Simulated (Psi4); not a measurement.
Input for Psi4:
```
memory 2 GB

molecule {
-1 2
  C    -1.13476598    0.25784756   -0.25099192
  C     0.36198166    0.35640755   -0.01106710
  O     1.07559005   -0.71141430    0.25414264
  H    -1.50040415    1.13887403   -0.79825238
  H    -1.75110752    0.18608445    0.67484997
  H    -1.35551011   -0.63291487   -0.84402764
  H     0.63900719    1.31374005    0.50664315
}

set basis 3-21g
set reference uks

energy('m06-2x')
print_variables()
```

Task: Predict the total energy from M06-2X/3-21G (Psi4).

Result: -152.8192 Eh

Task: Estimate the nuclear repulsion energy that M06-2X/3-21G returns for this input.

Result: 67.2611 Eh

Task: What <S^2> does M06-2X/3-21G give?

Result: 0.754

A gas-phase anion may not be bound at this level; its values then depend on the basis.

These values belong to the state on which the SCF converged, which isn't shown to be the lowest.
